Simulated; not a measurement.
Species: Og I. Configuration: [Rn] 5f14 6d9.5 7s2 7p6 7d0.5 (fractional occupations, a model configuration).

Method: scalar-relativistic Kohn-Sham, PBE, spin-polarised, spherical densities, finite nucleus; open shells are filled with parallel spins first (spin-orbit coupling, left out, can overturn this in heavy ions); Fermi nuclear charge, rms radius 6.14 fm (estimated from 0.836 A^(1/3) + 0.57 fm); computed with a radial shooting solver on a logarithmic mesh with Libxc functionals.

Energy parts (hartree):
total: -54156.4530
kinetic: 75573.9674
electron-nucleus: -147781.6624
Hartree: 18807.2367
exchange-correlation: -755.9946

Orbitals (lengths in bohr, moments of r in powers of bohr; <r^-3> diverges for s and p1/2; r(90%) holds 90 % of the orbital's charge):
| orbital | occ. | eigenvalue (hartree) | r(90%) | <r^-3> | <r> | <r^4> |
|---|---|---|---|---|---|---|
| 1s up | 1 | -8184.001 | 0.0170 | - | 0.008801 | 4.362e-08 |
| 1s down | 1 | -8184.001 | 0.0170 | - | 0.008801 | 4.362e-08 |
| 2s up | 1 | -1713.706 | 0.0591 | - | 0.03707 | 5.092e-06 |
| 2s down | 1 | -1713.705 | 0.0591 | - | 0.03707 | 5.092e-06 |
| 2p up | 3 | -1232.697 | 0.0640 | 151000 | 0.03876 | 7.048e-06 |
| 2p down | 3 | -1232.696 | 0.0640 | 151000 | 0.03876 | 7.048e-06 |
| 3s up | 1 | -465.9238 | 0.145 | - | 0.09761 | 0.0001844 |
| 3s down | 1 | -465.9232 | 0.145 | - | 0.09761 | 0.0001844 |
| 3p up | 3 | -338.5929 | 0.164 | 40700 | 0.1092 | 0.0003032 |
| 3p down | 3 | -338.5923 | 0.164 | 40700 | 0.1092 | 0.0003032 |
| 3d up | 5 | -269.9656 | 0.157 | 3268 | 0.1015 | 0.0002504 |
| 3d down | 5 | -269.9647 | 0.157 | 3268 | 0.1015 | 0.0002504 |
| 4s up | 1 | -137.3875 | 0.298 | - | 0.2081 | 0.003416 |
| 4s down | 1 | -137.3863 | 0.298 | - | 0.2081 | 0.003416 |
| 4p up | 3 | -96.29923 | 0.343 | 12100 | 0.2385 | 0.006019 |
| 4p down | 3 | -96.29830 | 0.343 | 12100 | 0.2385 | 0.006019 |
| 4d up | 5 | -70.26421 | 0.363 | 922.8 | 0.2469 | 0.007368 |
| 4d down | 5 | -70.26310 | 0.363 | 922.8 | 0.2469 | 0.007368 |
| 4f up | 7 | -47.21453 | 0.353 | 216.4 | 0.2330 | 0.006470 |
| 4f down | 7 | -47.21345 | 0.353 | 216.4 | 0.2330 | 0.006470 |
| 5s up | 1 | -38.15391 | 0.571 | - | 0.4068 | 0.04733 |
| 5s down | 1 | -38.15154 | 0.571 | - | 0.4069 | 0.04733 |
| 5p up | 3 | -24.28482 | 0.675 | 3603 | 0.4780 | 0.09172 |
| 5p down | 3 | -24.28274 | 0.675 | 3602 | 0.4780 | 0.09172 |
| 5d up | 5 | -14.59318 | 0.767 | 247.7 | 0.5351 | 0.1515 |
| 5d down | 5 | -14.59116 | 0.767 | 247.7 | 0.5351 | 0.1514 |
| 6s up | 1 | -8.34028 | 1.12 | - | 0.8022 | 0.7058 |
| 6s down | 1 | -8.33380 | 1.12 | - | 0.8019 | 0.7046 |
| 5f up | 7 | -5.88650 | 0.908 | 45.69 | 0.6109 | 0.2930 |
| 5f down | 7 | -5.88353 | 0.907 | 45.71 | 0.6107 | 0.2924 |
| 6p up | 3 | -4.30110 | 1.41 | 839.2 | 0.9982 | 1.737 |
| 6p down | 3 | -4.28949 | 1.41 | 840.6 | 0.9979 | 1.735 |
| 6d up | 5 | -1.49620 | 1.87 | 42.04 | 1.289 | 5.348 |
| 6d down | 4.5 | -1.48337 | 1.87 | 42.01 | 1.290 | 5.379 |
| 7s up | 1 | -1.15998 | 2.51 | - | 1.768 | 17.56 |
| 7s down | 1 | -1.15213 | 2.52 | - | 1.771 | 17.69 |
| 7p up | 3 | -0.36300 | 3.77 | 104.3 | 2.581 | 89.07 |
| 7p down | 3 | -0.35983 | 3.77 | 103.7 | 2.582 | 88.66 |
| 7d up | 0.5 | -0.01655 | 18.0 | 0.2532 | 11.18 | 43010 |

The highest occupied level is 7d up at -0.450 eV. The density falls to 0.001 e/bohr^3 at r = 4.67 bohr.

The run behind this took 0.5 s (wall time) on one thread (processor not recorded).
